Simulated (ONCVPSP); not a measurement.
**Md (Z = 101): one change to an ONCV potential, before and after**

- Element: Md
- Generator: ONCVPSP 4.0.1
- Type: optimised norm-conserving Vanderbilt (ONCV)
- Functional: PBE
- Relativity: scalar-relativistic
- Frozen core: [Xe] 4f14 5d10
- Valence charge: 23
- Reference configuration: 5f13 6s2 6p6 7s2
- Partial waves: 6s+7s: rc 1.90 bohr, ncon 4, nbas 7, qcut 6.4 1/bohr, 3 projectors, debl 3.1 Ha; 6p: rc 1.50 bohr, ncon 4, nbas 8, qcut 5.3 1/bohr, 2 projectors, debl 4 Ha; d scattering state at 0.02 Ha: rc 1.80 bohr, ncon 4, nbas 9, qcut 4.6 1/bohr, 3 projectors, debl 3.5 Ha; 5f: rc 1.05 bohr, ncon 4, nbas 8, qcut 9.4 1/bohr, 2 projectors, debl 1.3 Ha
- Local potential: polynomial inside 1.00 bohr (lpopt 4, dvloc0 1 Ha)
- Core correction: Teter function, fcfact 3, rcfact 1.15

In the d channel the program set the typed energies aside and used 0.050, 3.550, 7.050 Ha.

Change: s: rc 2.32.

Cutoffs: the cutoffs (Ha) at which the residual kinetic energy of the hardest occupied pseudo-wave falls to 1 and 0.1 mHa per electron; they do not see the model core or the augmentation charge, which bear on the density cutoff. Errors are all-electron minus pseudo energies relative to the spin-unpolarised reference configuration.

Predict the effect on cutoff, ghosts and configuration errors.

The potential gets neither clearly harder nor softer (241 Ha and 306 Ha → 241 Ha and 306 Ha); the f channel sets the loose cutoff, while the largest relative change is in s, which becomes softer; of the 4 tests that both files solve, the error grows in 0 and shrinks in 1 by more than 15 % and 0.3 meV (median size 9.4 → 7.7 meV); neither file shows a bound ghost.

| quantity | base | changed |
| --- | --- | --- |
| cutoff, loose | 241 Ha | 241 Ha |
| cutoff, tight | 306 Ha | 306 Ha |
| loose cutoff by channel | s 15 Ha, p 50 Ha, f 241 Ha | s 11 Ha, p 50 Ha, f 241 Ha |
| bound ghosts | none | none |
| GHOST(+) flags under 300 eV | s at 17.0 eV, p at 141.7 eV, d at 273.9 eV | s at 20.8 eV, p at 141.7 eV, d at 273.9 eV |
| error for 5f13 6s2 6p6 7s1, meV [ΔE 6.81 eV] | -5.0 | -5.0 |
| error for 5f13 6s2 6p6 7s0, meV [ΔE 19.59 eV] | -13 | -13 |
| error for 5f12 6s2 6p6 7s0, meV [ΔE 47.55 eV] | +12 | +8.1 |
| error for 5f13 6s2 6p6 7s0 7p1, meV [ΔE 11.43 eV] | -6.8 | -7.3 |
| p: phases at 1.52 bohr within 0.05 rad from the reference energy up to (Ha; the scan ends near 5) | to the end of the scan | to the end of the scan |
| d: phases at 1.83 bohr within 0.05 rad from the reference energy up to (Ha; the scan ends near 5) | to the end of the scan | to the end of the scan |
| f: phases at 1.07 bohr within 0.05 rad from the reference energy up to (Ha; the scan ends near 5) | to the end of the scan | to the end of the scan |
| rms error of d²Exc/dni dnj with the model core, mHa | 2.38 | 2.52 |

Two timed runs behind this took 6.4 s of wall time each, on one thread (processor not recorded).
